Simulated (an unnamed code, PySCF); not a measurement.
Pulling on the B1–H3 bond in ammonia borane (SMILES [BH3-][NH3+]) (multiplicity 1 held, fragments rigid). Energies count from the point at 1.208 Å.
Geometry at that point (charge 0, multiplicity 1):
```xyz
8

B     -0.9203     0.1316    -0.0195
N      0.7209    -0.1031     0.0153
H     -1.3246    -0.6219    -0.8730
H     -1.0623     1.2986    -0.2980
H     -1.2988    -0.1498     1.0928
H      0.9452    -1.0672     0.2439
H      1.1584     0.4938     0.7113
H      1.1375     0.1100    -0.8865
```

Restricted levels (R-, RO-) in cc, def2 and unpolarised 6-31G sets keep to the state of the molecule at rest. Unrestricted levels (U-) break spin symmetry where that is lower. Active spaces are followed from a long bond inwards. Curves can end on different states.

Frozen-core correlation. Rows in 6-31G* carry no dispersion term and start afresh at each structure (6-31G* with six Cartesian d functions).

Run with the unnamed code; PySCF for 6-31G* rows. Values without a source in brackets are computed.

```
level                                energy at R = 3.866 Å (kcal/mol)
-----------------------------------  --------------------------------
U-r2SCAN/cc-pVTZ                                               101.02
R-B3LYP/6-31G*                                                      …
U-B3LYP/6-31G*                                                 108.57
U-wB97X-V/cc-pVTZ                                              109.31
U-MP2/cc-pVTZ                                                  105.64
R-CCSD/cc-pVTZ                                                 116.31
U-CCSD/cc-pVTZ                                                 107.16
U-CCSD(T)/cc-pVTZ                                              107.61
FIC-MRCISD+Q on CASSCF(2,2)/cc-pVTZ                            106.35
```

With the bond stretched this far, CCSD on a closed-shell reference ends too high: the R-CCSD value reflects a failure of the method and is not the bond's true energy.

Task: What belongs in the gaps?

Result: 
- R-B3LYP/6-31G*, energy at R = 3.866 Å (kcal/mol): 131.25

Doubts at one or more of the structures used: a spin-contaminated determinant (U-r2SCAN/cc-pVTZ, U-B3LYP/6-31G*, U-wB97X-V/cc-pVTZ, U-MP2/cc-pVTZ, U-CCSD/cc-pVTZ, U-CCSD(T)/cc-pVTZ); a restricted determinant that unrestricted orbitals would lower (R-B3LYP/6-31G*, R-CCSD/cc-pVTZ); other coupled-cluster roots lie near (R-CCSD/cc-pVTZ); T1 above 0.05 (R-CCSD/cc-pVTZ).
